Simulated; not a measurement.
`[OH][GeH]([Cl])[CH2]Cl` and `[OH][GeH]([OH])[Cl]` differ in one atom or group.

PBE0-D4/def2-TZVP geometries, multiplicity 1. Each molecule was computed in one conformer, which needn't be the lowest.

Scalar relativity is left out up to krypton.

| property | `[OH][GeH]([Cl])[CH2]Cl` |
| --- | --- |
| HOMO–LUMO gap (PBE/def2-TZVPP) / eV | 5.72 |
| HOMO–LUMO gap (ωB97M-V/def2-TZVPP) / eV | 12.21 |
| size of the dipole moment (B3LYP/def2-TZVPP) / D | 1.35 |
| HOMO–LUMO gap (B3LYP/def2-TZVPP) / eV | 7.54 |
| size of the dipole moment (ωB97M-V/def2-TZVPP) / D | 1.33 |
| LUMO energy (B3LYP/def2-TZVPP) / eV | -0.47 |

Question: Give the same properties after the change, and the shifts. (An estimate is asked.)

Answer: the program gave:
```json
{"property": "HOMO–LUMO gap (PBE/def2-TZVPP) / eV", "`[OH][GeH]([OH])[Cl]`": "6.42", "shift": "0.70"}
{"property": "HOMO–LUMO gap (ωB97M-V/def2-TZVPP) / eV", "`[OH][GeH]([OH])[Cl]`": "13.27", "shift": "1.06"}
{"property": "size of the dipole moment (B3LYP/def2-TZVPP) / D", "`[OH][GeH]([OH])[Cl]`": "0.99", "shift": "-0.36"}
{"property": "HOMO–LUMO gap (B3LYP/def2-TZVPP) / eV", "`[OH][GeH]([OH])[Cl]`": "8.43", "shift": "0.89"}
{"property": "size of the dipole moment (ωB97M-V/def2-TZVPP) / D", "`[OH][GeH]([OH])[Cl]`": "1.00", "shift": "-0.33"}
{"property": "LUMO energy (B3LYP/def2-TZVPP) / eV", "`[OH][GeH]([OH])[Cl]`": "-0.49", "shift": "-0.02"}
```

With PBE0 the HOMO falls by 0.96 eV and the LUMO rises by 0.07 eV, so the gap widens by about 1.03 eV. PBE moves the HOMO by -0.65 eV and ωB97M-V by -1.08 eV. Dipoles are sizes alone; their direction can turn.

B3LYP here is the variant with VWN-RPA as its local correlation; programs differ in this.

Positive LUMOs are unbound, so they and the gaps depend on the basis.

Wall-clock times of runs on species here (7 to 9 atoms): PBE0-D4/def2-TZVPP single point (2 runs), 3.5 to 5 s each on 2 to 4 threads; B97M-V/def2-TZVPP single point, 7 s on 2 threads; wB97M-V/def2-TZVPP single point (2 runs), 14 to 17 s each on 2 to 4 threads; PBE0-D4/def2-TZVP relaxation (2 runs), 36 to 50 s each on 2 to 4 threads; PBE0-D4/def2-TZVP vibrational analysis, 95 s on 2 threads. They ran on AMD EPYC 7R13 or Arm Neoverse V1. The hosts were shared, and the program was a development build.
